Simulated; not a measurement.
## Reading a saddle point

A first-order saddle point of SiNH₇Cl₂O, closed shell, PBE0-D4/def2-TZVP, with one imaginary mode of 1330i cm⁻¹:

| atom | x (Å) | y (Å) | z (Å) |
| --- | --- | --- | --- |
| Si1 | -1.0682 | -0.3308 | -0.3066 |
| H2 | -0.2161 | -0.9803 | 1.0528 |
| Cl3 | -0.1394 | -1.8133 | -1.4277 |
| Cl4 | -2.1644 | 0.5504 | -1.9311 |
| H5 | -2.2607 | -0.6086 | 0.5167 |
| H6 | 1.2182 | 0.5213 | 0.2647 |
| N7 | -0.0040 | 1.1150 | -0.0587 |
| H8 | 0.8155 | -0.7864 | 1.0049 |
| O9 | 1.8533 | -0.2537 | 0.7894 |
| H10 | -0.0888 | 1.7668 | -0.8311 |
| H11 | -0.2599 | 1.6112 | 0.7912 |
| H12 | 2.3143 | -0.7918 | 0.1356 |

Program: an electronic-structure code. Basis: def2-TZVPP and def2-QZVPP. Cores are frozen in the correlated methods. Extrapolation: Hartree–Fock as exp(−7.88 √X), correlation as X^−2.97.

(1) Which contacts change along the imaginary mode, and what lies on either side? (A judgement: the text doesn't fix the answer.)

(2) Which side is lower, and how far does the saddle lie above each? (An estimate is asked for; the value comes from the calculation.)

T1 diagnostic: at most 0.010.

Answers

(1) Computed: The step is SiH₂Cl₂ ([Cl][SiH2][Cl]) + H₂O + NH₃ → SiNH₃Cl₂ ([NH2][SiH]([Cl])[Cl]) + H₂O + H₂, with the molecules in contact on both sides. Shortening one way: Si1–N7, H2–H8, H6–O9; lengthening the same way: Si1–H2, H6–N7, H8–O9.
```
  pair  one side (Å)  saddle (Å)  other side (Å)
Si1–N7          2.16        1.81            1.71
 H2–H8          3.61        1.05            0.75
 H6–O9          1.95        1.13            0.97
Si1–H2          1.48        1.73            4.02
 H6–N7          1.02        1.40            2.07
 H8–O9          0.96        1.19            2.55
```

(2) The calculation gives: The side with Si1–N7, H2–H8, H6–O9 short is lower by 4.47 kcal/mol; the saddle lies 41.97 kcal/mol above it and 37.50 kcal/mol above the other (CCSD(T) at an estimated basis limit (MP2 extrapolated from triple and quadruple zeta, plus CCSD(T) − MP2 in triple zeta); electronic energies).

Labels in which every atom is bracketed show which atoms are joined, not bond orders.

For scale, one of the runs: CCSD(T)/def2-TZVPP, 286 basis functions, launched by `dft run in.yaml --threads 8 --pin off --events-out ev --progress --plain --max-ram 19148MiB`. Hardware: 8 CPU threads of an Intel Xeon, shared host. Wall time 3.1 min; peak host memory 8.4 GiB.
